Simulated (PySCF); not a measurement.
## Finite-field polarisability of Cs⁺ (caesium, charge +1)

[Xe], closed-shell 1S. Calculation: PySCF 2.14, in x2c-TZVPPall with one added diffuse shell each of s, p, d type (12s8p7d2f1g, 94 functions); the spin-free X2C one-electron Hamiltonian (Gaussian nucleus). Frozen: [Kr] 4d10. Energy changes in a uniform field (μhartree):

```csv
axis,F (au),HF,MP2,CCSD,CCSD(T)
x,0.0036,-99.339,-100.891,-100.818,-101.036
x,0.0072,-397.444,-403.660,-403.366,-404.240
```

Q: Derive α along x at CCSD(T) from the two fields.

A: With ΔE = −αF²/2 − γF⁴/24, α = −(16 ΔE(F) − ΔE(2F))/(6F²) = 15.59 bohr³.

Q: And the mean polarisability at each level?

A: HF 15.33, MP2 15.57, CCSD 15.56, CCSD(T) 15.59 bohr³.
